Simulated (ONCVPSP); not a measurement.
# Scattering properties, ONCV potential for Zr (Z = 40)

ONCVPSP 4.0.1 input, shortened (lines: element, Z, core and valence counts, functional; n l f; lmax; l rc ep ncon nbas qcut; lloc lpopt rc5 dvloc0; l nproj debl; icmod fcfact rcfact), revPBE, fully relativistic:

```
  Zr 40.00    6    5  -102130      upf
    1    0    2.00
    2    0    2.00
    2    1    6.00
    3    0    2.00
    3    1    6.00
    3    2   10.00
    4    0    2.00
    4    1    6.00
    4    2    2.00
    5    0    1.50
    5    1    0.50
    3
    0    1.80    0.00    4    8    8.30
    1    1.80    0.00    4    8    8.10
    2    2.10    0.00    4    7    4.50
    3    2.25    0.10    3    8    5.30
    4    5    1.70    3.00
    0    3    2.30
    1    2    0.30
    2    1    1.80
    3    2    3.80
    2    0.20    1.15
```

Open shells are filled in proportion to 2j + 1.

The phase is arctan(r·R′/R) of the radial function R(r), unwrapped; energies in Ha, scanned from -4 to 5 Ha. A pole is an energy at which the radial function vanishes at the test radius. The pseudo phase is shifted by a multiple of π to meet the all-electron one at the reference energy, and phase errors are pseudo minus all-electron; the curves can meet again beyond the range given. Levels narrower than the energy grid can be missing from the lists of poles.

Q: For each channel, where are the poles, and over which energies does the pseudopotential scatter like the atom?

A:

```tsv
channel	radius (bohr)	reference energy (Ha)	poles, all-electron	poles, pseudo	unbroken range about the reference energy with phases within 0.05 rad	phase error 1 Ha above the reference energy (rad)
s	1.83	-0.18	-1.49	-1.49	the whole range	+0.000
p3/2	1.83	-0.06	-0.39	-0.39	the whole range	+0.000
p1/2	1.83	-0.07	-0.51	-0.51	the whole range	+0.000
d5/2	2.13	-0.15	0.66	0.68	below 1.7	+0.008
d3/2	2.13	-0.15	0.64	0.66	below 1.7	+0.009
f7/2	2.28	0.10	1.96	1.99	below 3.2	+0.009
f5/2	2.28	0.10	1.96	1.99	below 3.2	+0.009
```

Phases in the f7/2 channel:

| E (Ha) | all-electron | pseudo |
| --- | --- | --- |
| -3.98 | 1.399 | 1.399 |
| -3.50 | 1.387 | 1.387 |
| -3.02 | 1.373 | 1.373 |
| -2.54 | 1.355 | 1.355 |
| -2.06 | 1.331 | 1.331 |
| -1.58 | 1.298 | 1.299 |
| -1.10 | 1.250 | 1.251 |
| -0.62 | 1.170 | 1.170 |
| -0.14 | 1.006 | 1.006 |
| 0.34 | 0.524 | 0.525 |
| 0.82 | -0.724 | -0.715 |
| 1.30 | -1.309 | -1.300 |
| 1.78 | -1.517 | -1.508 |
| 2.26 | -1.657 | -1.645 |
| 2.74 | -1.844 | -1.824 |
| 3.22 | -2.520 | -2.468 |
| 3.70 | -4.146 | -4.145 |
| 4.18 | -4.479 | -4.479 |
| 4.66 | -4.592 | -4.586 |

Run time: the ONCVPSP run behind this took 12 s of wall time on one thread (processor not recorded).
